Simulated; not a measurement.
Reactions of C₆H₁₄ (`CCCCCC`).

Computed with an electronic-structure code on PBE0-D4/def2-TZVP structures; ΔE is electronic, products minus reactants. CCSD(T)/CBS is the MP2 limit (def2-TZVPP, def2-QZVPP) plus CCSD(T) − MP2 in def2-TZVPP, frozen cores. This one scheme is used for every species. Functionals use def2-TZVPP. B3LYP here is the variant with VWN-RPA as its local correlation; programs differ in this. def2 core potentials past Kr. For I, In outer-core shells are correlated without core-valence functions, which leaves a few kJ/mol of doubt a bond. Scalar relativity is left out up to krypton. One conformer a species, not always the lowest.

| reaction | PBE0-D4 (kcal/mol) | ωB97M-V (kcal/mol) | HF/CBS(def2) (kcal/mol) | B3LYP-D4 (kcal/mol) | CCSD(T)/CBS(def2) (kcal/mol) |
| --- | --- | --- | --- | --- | --- |
| `CCCCCC` + `C[NH][InH2]` → `CC[N](C)[InH2]` + `CCCC` | 3.4 | 4.0 | 4.4 | 3.0 | 3.1 |
| `CCCCCC` + `NC=O` → `CNC=O` + `CCCCC` | 4.1 | 4.7 | 2.5 | 3.7 | 4.7 |
| `CCCCCC` + H₂O → `CCCCO` + `CC` | 9.0 | 9.0 | 3.8 | 8.0 | 10.9 |
| `CCCCCC` + `CCCCN` → `CCCCNCCCC` + `CC` | 3.6 | 4.1 | 1.5 | 3.3 | 4.5 |
| `CCCCCC` + HCl → `CCCCCl` + `CC` | 2.0 | 2.4 | -0.9 | 1.3 | 2.9 |
| `CCCCCC` + `CCC` → `CCCCCCCC` + CH₄ | -2.3 | -2.5 | -1.7 | -2.3 | -2.7 |
| `CCCCCC` + `BNB` → `BN(B)CC` + `CCCC` | 4.7 | 5.1 | 3.9 | 4.2 | 4.9 |
| `CCCCCC` + HI → `CCCI` + `CCC` | -1.5 | -0.7 | -2.5 | -2.3 | -2.5 |
| `CCCCCC` + H₂ → `CCCCC` + CH₄ | -17.3 | -17.0 | -22.7 | -17.8 | -16.7 |
| `CCCCCC` + `CC(C)[O][Zn][F]` → `CC(C)(C)[O][Zn][F]` + `CCCCC` | -3.6 | -4.1 | -3.9 | -3.6 | -4.5 |

Largest T1 diagnostic: 0.016, for `C[NH][InH2]`.

Wall times of runs on species here (2 to 28 atoms): PBE0-D4/def2-TZVPP single point (24 runs), 0.05 to 11 s each on 2 to 8 threads, plus one NVIDIA H100 GPU for 6 of the runs; PBE0-D4/def2-TZVP vibrational analysis (17 runs), 0.15 s to 4.9 min each on 2 to 8 threads, plus one NVIDIA H100 GPU for one of the runs. They ran on various AMD EPYC, Arm Neoverse and Intel Xeon processors (where recorded). Some hosts and some GPUs were shared, and the program was a development build.
